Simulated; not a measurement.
Excited configurations of the radium ion Ra2+: one electron is placed in a higher orbital outside [Hg] 6p5. The ground configuration is [Rn]. All-electron calculation, scalar-relativistic Kohn-Sham, r2SCAN, spin-unpolarised, spherical densities, finite nucleus; meta-GGA in the generalised Kohn-Sham scheme; Fermi nuclear charge, rms radius 5.7211 fm. Program: a radial shooting solver on a logarithmic mesh with Libxc functionals. Excitation = E - E(ground); binding = E(ion) - E, where the ion is the core of charge +3; n* = 3/sqrt(2 binding) in atomic units, and the quantum defect is n - n*.

outer orbital  excitation (eV)  binding (eV)     n*  eigenvalue (eV)
5f                      21.625        12.584  3.119           -7.992
6d                      18.392        15.817  2.782          -12.452
6f                      27.270         6.940  4.201           -5.617
7s                      17.948        16.261  2.744          -13.963
7p                      21.987        12.223  3.165          -10.432
7d                      26.050         8.159  3.874           -6.805
7f                      29.653         4.556  5.184           -3.820

The Delta-SCF ionisation energy is 34.209 eV (NIST Atomic Spectra Database: 31 eV, theoretical). Self-interaction in the functional shifts the binding energies and quantum defects, so they are the method's values and not measured ones. Spin polarisation and multiplet splitting are left out, so open shells lie too high by an amount that depends on their filling. Spin-orbit splitting is averaged out at the scalar-relativistic level.

Beside tabulated values, note that spin-unpolarised runs miss the spin-polarisation part of the exchange energy of open shells, and scalar-relativistic runs lack spin-orbit coupling.

Cost: 9 timed runs behind this needed 0.13 to 0.16 s of wall time each (median 0.14 s), on one thread (processor not recorded).
